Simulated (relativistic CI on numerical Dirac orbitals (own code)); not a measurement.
## Energy levels of Ts¹³⁺

Method of calculation: Dirac-Coulomb-Breit CI, separate exchange-only KLI orbitals for each configuration, model QED (radiative potential, 1s self-energy scaled to tabulated hydrogen-like ionisation energies up to Z = 110 and extrapolated), unscaled Slater integrals (own radial code, finite nucleus).

CI space (outside the closed core [Xe] 4f14 5d10): 5f¹⁴6s²6p⁶6d⁴, 5f¹⁴6s²6p⁶6d³7s, 5f¹⁴6s²6p⁶6d³6f, 5f¹⁴6s²6p⁵6d⁵, 5f¹⁴6s²6p⁶6d³7p, 5f¹⁴6s²6p⁶6d²7s7p, 5f¹⁴6s²6p⁶6d²6f7s, 5f¹⁴6s²6p⁶6d³6g, 5f¹⁴6s²6p⁶6d³5g, 5f¹⁴6s²6p⁶6d³7d, 5f¹⁴6s²6p⁶6d²5g7p, 5f¹⁴6s²6p⁶6d³8s, 5f¹⁴6s²6p⁶6d²5g6f, 5f¹⁴6s6p⁶6d⁵, 5f¹⁴6s²6p⁵6d⁴7s, 5f¹⁴6s²6p⁶6d³8p, 5f¹³6s²6p⁶6d⁵, 5f¹⁴6s²6p⁶6d³7f, 5f¹⁴6s²6p⁶6d²6g7p, 5f¹⁴6s²6p⁶6d³9s, 5f¹⁴6s²6p⁵6d⁴8s, 5f¹⁴6s²6p⁶6d²7s², 5f¹⁴6s²6p⁶6d6f7s², 5f¹⁴6s²6p⁶6d7s²7p, 5f¹⁴6s²6p⁶6d6g7s², 5f¹⁴6s²6p⁶6d5g7s², 5f¹⁴6s²6p⁶6d²6f², 5f¹⁴6s²6p⁶6d6f²7s, 5f¹⁴6s²6p⁶6d6f³, 5f¹⁴6s²6p⁶6d6f²7p, 5f¹⁴6s²6p⁶6d6f²6g, 5f¹⁴6s²6p⁶6d5g6f², 5f¹⁴6s²6p⁶6d²5g7s, 5f¹⁴6s²6p⁶6d5g6f7s, 5f¹⁴6s²6p⁶6d5g7s7p, 5f¹⁴6s²6p⁶6d5g6g7s, 5f¹⁴6s²6p⁶6d5g²7s, 5f¹⁴6s²6p⁶6d²7p², 5f¹⁴6s²6p⁶6d7s7p², 5f¹⁴6s²6p⁶6d6f7p², 5f¹⁴6s²6p⁶6d7p³, 5f¹⁴6s²6p⁶6d6g7p², 5f¹⁴6s²6p⁶6d5g7p². Double excitations out of closed p, d and f shells are left out; levels of such configurations are missing from the list, as are those of other unlisted configurations, and high levels can miss mixing partners. These lack a partner that the ground configuration has and come out too high: 5f¹⁴6s²6p⁶6d³7d, 5f¹⁴6s²6p⁶6d³8s, 5f¹⁴6s²6p⁵6d⁴7s, 5f¹⁴6s²6p⁶6d³8p, 5f¹⁴6s²6p⁶6d³7f.

The lowest level is 5f¹⁴6s²6p⁶6d⁴ ³P0, with 59 % of that term; Hund's rules for 5f¹⁴6s²6p⁶6d⁴ give ⁵D with J = 0, of which the calculation keeps J, while another term leads.

| No. | Configuration | Term | J | E (eV) | % | Landé g | Lifetime (s) |
| --- | --- | --- | --- | --- | --- | --- | --- |
| 1 | 5f¹⁴6s²6p⁶6d⁴ | ³P | 0 | 0.0000 | 59 |  |  |
| 2 | 5f¹⁴6s²6p⁶6d⁴ | ⁵D | 1 | 6.4831 | 60 | 1.500 | 2.73e-04 |
| 3 | 5f¹⁴6s²6p⁶6d⁴ | ³F | 4 | 8.6228 | 29 | 1.083 |  |
| 4 | 5f¹⁴6s²6p⁶6d⁴ | ⁵D | 2 | 8.6230 | 41 | 1.238 | 8.61e-03 |
| 5 | 5f¹⁴6s²6p⁶6d⁴ | ³F | 3 | 9.2540 | 29 | 1.150 | 3.19e-01 |
| 6 | 5f¹⁴6s²6p⁶6d⁴ | ⁵D | 0 | 14.3966 | 65 |  | 9.69e-05 |
| 7 | 5f¹⁴6s²6p⁶6d⁴ | ⁵D | 2 | 14.5654 | 47 | 1.239 | 1.45e-04 |
| 8 | 5f¹⁴6s²6p⁶6d⁴ | ³H | 4 | 15.0317 | 40 | 1.153 | 2.65e-04 |
| 9 | 5f¹⁴6s²6p⁶6d⁴ | ⁵D | 3 | 15.1822 | 48 | 1.165 | 2.61e-04 |
| 10 | 5f¹⁴6s²6p⁶6d⁴ | ³H | 5 | 16.0647 | 67 | 1.087 | 4.92e-04 |
| 11 | 5f¹⁴6s²6p⁶6d⁴ | ³P | 1 | 16.2427 | 43 | 1.123 | 2.45e-04 |
| 12 | 5f¹⁴6s²6p⁶6d⁴ | ¹I | 6 | 16.7030 | 50 | 1.081 | 2.10e-01 |
| 13 | 5f¹⁴6s²6p⁶6d⁴ | ³F | 3 | 17.0510 | 44 | 1.088 | 3.60e-04 |
| 14 | 5f¹⁴6s²6p⁶6d⁴ | ³D | 2 | 17.1711 | 32 | 1.107 | 8.04e-04 |
| 15 | 5f¹⁴6s²6p⁶6d⁴ | ³G | 4 | 17.2754 | 55 | 1.035 | 1.13e-03 |
| 16 | 5f¹⁴6s²6p⁶6d⁴ | ³F | 2 | 19.0900 | 49 | 0.984 | 1.67e-04 |
| 17 | 5f¹⁴6s²6p⁶6d⁴ | ³F | 4 | 19.9348 | 64 | 1.204 | 5.24e-04 |
| 18 | 5f¹⁴6s²6p⁶6d⁴ | ¹D | 2 | 21.5097 | 36 | 1.166 | 1.24e-03 |
| 19 | 5f¹⁴6s²6p⁶6d⁴ | ⁵D | 4 | 23.1064 | 33 | 1.155 | 1.11e-04 |
| 20 | 5f¹⁴6s²6p⁶6d⁴ | ³F | 3 | 23.1169 | 43 | 1.185 | 9.66e-05 |
| 21 | 5f¹⁴6s²6p⁶6d⁴ | ³P | 0 | 23.3617 | 61 |  | 2.51e-04 |
| 22 | 5f¹⁴6s²6p⁶6d⁴ | ³D | 1 | 23.7831 | 55 | 0.948 | 7.72e-05 |
| 23 | 5f¹⁴6s²6p⁶6d⁴ | ³G | 5 | 24.2206 | 67 | 1.145 | 1.99e-04 |
| 24 | 5f¹⁴6s²6p⁶6d⁴ | ³H | 6 | 24.5367 | 50 | 1.084 | 2.27e-04 |
| 25 | 5f¹⁴6s²6p⁶6d⁴ | ³F | 2 | 25.0837 | 49 | 1.049 | 1.17e-04 |
| 26 | 5f¹⁴6s²6p⁶6d⁴ | ³D | 3 | 25.5383 | 35 | 1.091 | 1.62e-04 |
| 27 | 5f¹⁴6s²6p⁶6d⁴ | ¹S | 0 | 27.0164 | 78 |  | 2.25e-04 |
| 28 | 5f¹⁴6s²6p⁶6d⁴ | ³P | 1 | 27.4762 | 89 | 1.428 | 1.25e-04 |
| 29 | 5f¹⁴6s²6p⁶6d⁴ | ³F | 3 | 27.6334 | 66 | 1.067 | 1.84e-04 |
| 30 | 5f¹⁴6s²6p⁶6d⁴ | ¹G | 4 | 27.9467 | 67 | 1.051 | 1.46e-04 |
| 31 | 5f¹⁴6s²6p⁶6d⁴ | ¹D | 2 | 28.3088 | 62 | 1.126 | 1.63e-04 |
| 32 | 6d³(4F)7s | ⁵F | 1 | 31.3320 | 56 | 0.296 | 2.57e-05 |
| 33 | 6d³(4F)7s | ⁵F | 2 | 32.2604 | 32 | 1.100 | 1.22e-05 |
| 34 | 5f¹⁴6s²6p⁶6d⁴ | ³F | 4 | 32.4140 | 46 | 1.163 | 7.12e-05 |
| 35 | 5f¹⁴6s²6p⁶6d⁴ | ¹D | 2 | 33.7570 | 37 | 1.085 | 7.03e-05 |
| 36 | 5f¹⁴6s²6p⁶6d⁴ | ¹S | 0 | 37.6444 | 49 |  | 5.14e-05 |
| 37 | 6d³(4F)7s | ⁵F | 3 | 38.0573 | 75 | 1.231 | 1.42e-05 |
| 38 | 6d³(4F)7s | ⁵F | 2 | 38.3681 | 49 | 1.260 | 1.38e-05 |
| 39 | 6d³(4P)7s | ⁵P | 1 | 39.1303 | 52 | 1.830 | 1.42e-05 |
| 40 | 6d³(4F)7s | ⁵F | 4 | 39.6701 | 39 | 1.164 | 1.41e-05 |
| 41 | 6d³(2G)7s | ³G | 5 | 40.2056 | 43 | 1.171 | 1.06e-05 |
| 42 | 6d³(4F)7s | ³F | 2 | 40.3080 | 56 | 1.041 | 6.97e-06 |
| 43 | 6d³(2G)7s | ³G | 3 | 41.0463 | 54 | 0.914 | 9.93e-06 |
| 44 | 6d³(2P)7s | ¹P | 1 | 41.2196 | 35 | 1.108 | 7.64e-06 |
| 45 | 6d³(2H)7s | ³H | 4 | 41.2658 | 45 | 0.966 | 9.41e-06 |

Energies count from the lowest computed level; lifetimes are radiative, by E1, M1, E2, M2, E3 decay to levels of this space only; some are left blank where a channel outside the calculation adds to the decay or the decay crosses a small, uncertain gap. Percentages are summed over parent terms; the parents shown are those of the largest component, closed shells are left out there.

The mean weight of the leading LS term, summed over parents, in these 45 levels is 51 %, and that of the leading jj configuration (from the same eigenvectors) 93 %, so jj coupling describes them better and the LS labels are nominal.

At this charge energies of transitions that change n are usually good to better than 1 %, and those within a shell (Δn = 0) to a few per cent. Terms inside the open d or f shell come out 10 to 20 % too wide with unscaled integrals. Levels and lines within the n = 5 or 6 shells can be off by up to 10 % or somewhat more, and those that change n by about 2 %, since core polarisation is missing.

LS names give the leading component of a level, which can be under half, so a name can repeat, a term be missing and a line seem to break the LS rules.

Timing: the run behind this took 22 s of wall time on one thread of Arm Neoverse V1. The host was shared with other jobs.
